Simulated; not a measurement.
Hg62+, 18 electrons, occupied as [Ar].

Calculated with a radial shooting solver on a logarithmic mesh with Libxc functionals: scalar-relativistic Kohn-Sham, SCAN, spin-polarised, spherical densities, finite nucleus; meta-GGA in the generalised Kohn-Sham scheme; Fermi nuclear charge, rms radius 5.4648 fm.

Energy parts (eV):
part                      energy
total                 -419772.82
kinetic                483163.11
electron-nucleus      -941935.18
Hartree                 44338.55
exchange-correlation    -5339.30

Orbitals (lengths in bohr, moments of r in powers of bohr):
orbital	occ.	eigenvalue (eV)	<1/r>	<r^2>
1s	2	-88078.59	97.54	0.0003809
2s	2	-19495.11	23.11	0.005686
2p	6	-17482.46	20.45	0.004782
3s	2	-7624.066	9.168	0.03276
3p	6	-7029.819	8.403	0.03267

The highest occupied level is 3p at -7029.8 eV. The density falls to 0.001 e/bohr^3 at r = 0.54 bohr. Summed over all electrons, <r^2> = 0.3024 bohr^2, which gives a Langevin (diamagnetic) susceptibility term of -0.239 x 10^-6 cm^3/mol.

Time and hardware: the calculation behind this took 0.11 s of wall time on one thread (processor not recorded).
